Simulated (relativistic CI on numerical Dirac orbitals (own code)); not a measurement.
Inner-shell lines of Sg⁸⁹⁺

Calculated at this level of theory: Dirac-Coulomb-Breit CI, separate exchange-only KLI orbitals for each configuration, a model potential for QED, unscaled Slater integrals (own radial code, finite nucleus).

Configurations in the expansion (outside the closed core 1s2 2s2): 2p⁶3s²3p⁵, 2p⁵3s²3p⁵3d, 2p⁵3s²3p⁵4s, 2p⁵3s²3p⁵4d, 2p⁵3s3p⁶4d, 2p⁵3s3p⁶4s, 2p⁶3s3p⁶. Levels of other configurations are missing.

The table holds the strongest lines. The upper levels have an inner-shell vacancy. Auger decay, open to those above the ionisation limit, is not computed, and radiative decays to configurations outside the model are missing too. Absolute energies can be off by a few tenths of a per cent, so close lines can change order. LS names give the leading component, which can be well under half, for lower levels too. Brackets number the levels in order of energy.

```tsv
E (eV)	Upper	Lower	A (s⁻¹)	gA (s⁻¹)
19510.1	2p⁵3s²3p⁵3d ²D5/2 [24]	2p⁶3s²3p⁵ ²P°3/2 [1]	6.92e+15	4.15e+16
19535.5	2p⁵3s²3p⁵3d ²P3/2 [26]	2p⁶3s²3p⁵ ²P°3/2 [1]	9.81e+15	3.92e+16
19546.8	2p⁵3s²3p⁵3d ²P1/2 [44]	2p⁶3s²3p⁵ ²P°1/2 [2]	1.17e+16	2.33e+16
19551.6	2p⁵3s²3p⁵3d ²S1/2 [28]	2p⁶3s²3p⁵ ²P°3/2 [1]	9.07e+15	1.81e+16
19554.4	2p⁵3s²3p⁵3d ²D3/2 [45]	2p⁶3s²3p⁵ ²P°1/2 [2]	1.15e+16	4.61e+16
19564.2	2p⁵3s²3p⁵3d ²D5/2 [30]	2p⁶3s²3p⁵ ²P°3/2 [1]	3.75e+15	2.25e+16
25296.1	2p⁵3s²3p⁵4d ²D5/2 [70]	2p⁶3s²3p⁵ ²P°3/2 [1]	1.29e+15	7.75e+15
25348.5	2p⁵3s3p⁶4d ²P°3/2 [132]	2p⁶3s3p⁶ ²S1/2 [3]	3.42e+15	1.37e+16
25348.9	2p⁵3s²3p⁵4d ²D5/2 [77]	2p⁶3s²3p⁵ ²P°3/2 [1]	1.89e+15	1.14e+16
25349.8	2p⁵3s²3p⁵4d ²P3/2 [78]	2p⁶3s²3p⁵ ²P°3/2 [1]	2.04e+15	8.15e+15
25362.7	2p⁵3s²3p⁵4d ²P1/2 [114]	2p⁶3s²3p⁵ ²P°1/2 [2]	3.80e+15	7.60e+15
25364.1	2p⁵3s²3p⁵4d ²D3/2 [115]	2p⁶3s²3p⁵ ²P°1/2 [2]	3.76e+15	1.50e+16
27073.1	2p⁵3s²3p⁵3d ⁴P1/2 [92]	2p⁶3s²3p⁵ ²P°3/2 [1]	7.43e+15	1.49e+16
27080.7	2p⁵3s²3p⁵3d ²D5/2 [93]	2p⁶3s²3p⁵ ²P°3/2 [1]	8.02e+15	4.81e+16
27080.9	2p⁵3s²3p⁵3d ²D3/2 [134]	2p⁶3s²3p⁵ ²P°1/2 [2]	6.58e+15	2.63e+16
27085.6	2p⁵3s²3p⁵3d ²P3/2 [94]	2p⁶3s²3p⁵ ²P°3/2 [1]	7.90e+15	3.16e+16
27117.5	2p⁵3s²3p⁵3d ²P1/2 [135]	2p⁶3s²3p⁵ ²P°1/2 [2]	8.17e+15	1.63e+16
33159.0	2p⁵3s²3p⁵4d ²D5/2 [150]	2p⁶3s²3p⁵ ²P°3/2 [1]	2.83e+15	1.70e+16
33163.2	2p⁵3s²3p⁵4d ²P3/2 [151]	2p⁶3s²3p⁵ ²P°3/2 [1]	2.87e+15	1.15e+16
33172.8	2p⁵3s3p⁶4d ²P°3/2 [177]	2p⁶3s3p⁶ ²S1/2 [3]	2.99e+15	1.20e+16
```

The calculation behind this took 0.43 s of wall time on one thread (processor not recorded).
